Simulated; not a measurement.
All-electron atom: Ti2+ in [Ne] 3p6 3d2 4f2 (not the ground configuration).

All-electron calculation, Dirac Kohn-Sham, PBEsol, spin-unpolarised, spherical densities, point nucleus; open shells fill j = l - 1/2 first. Program: a radial shooting solver on a logarithmic mesh with Libxc functionals.

Energy parts (Ry):
total: -1691.20263
kinetic: 1707.48045
electron-nucleus: -3968.76295
Hartree: 648.84498
exchange-correlation: -78.76511

Orbitals (lengths in bohr, moments of r in powers of bohr; <r^-3> diverges for s and p1/2; r(max) is where P^2 peaks; r(90%) holds 90 % of the orbital's charge):
\begin{tabular}{lrrrrrrr}
orbital & occ. & eigenvalue (Ry) & r(90%) & <r^-3> & <r> & r(max) & small-component weight \\ \hline
1s1/2 & 2 & -361.0916 & 0.124 & - & 0.06963 & 0.04558 & 6.20e-03 \\
2s1/2 & 2 & -42.88228 & 0.505 & - & 0.3246 & 0.2689 & 1.08e-03 \\
2p1/2 & 2 & -36.40475 & 0.474 & - & 0.2877 & 0.2178 & 1.06e-03 \\
2p3/2 & 4 & -35.97933 & 0.477 & 260.7 & 0.2903 & 0.2200 & 1.05e-03 \\
3p1/2 & 2 & -5.82306 & 1.54 & - & 1.015 & 0.8734 & 2.15e-04 \\
3p3/2 & 4 & -5.76799 & 1.55 & 33.96 & 1.022 & 0.8792 & 2.13e-04 \\
3d3/2 & 2 & -3.05157 & 1.83 & 3.166 & 1.132 & 0.8682 & 1.50e-04 \\
3d5/2 & 0 & -3.04580 & 1.83 & 3.135 & 1.133 & 0.8697 & 1.50e-04 \\
4f5/2 & 2 & -0.54353 & 7.01 & 0.02531 & 4.758 & 4.237 & 1.26e-05 \\
4f7/2 & 0 & -0.54351 & 7.01 & 0.02530 & 4.758 & 4.238 & 1.26e-05 \\
\end{tabular}

The highest occupied level is 4f5/2 at -7.395 eV. The configuration is held as typed, so some empty levels lie below it. The density falls to 0.001 e/bohr^3 at r = 5.49 bohr. Summed over all electrons, <r^2> = 62.36 bohr^2, which gives a Langevin (diamagnetic) susceptibility term of -49.4 x 10^-6 cm^3/mol.

Run time: the calculation behind this took 0.09 s of wall time on one thread (processor not recorded).
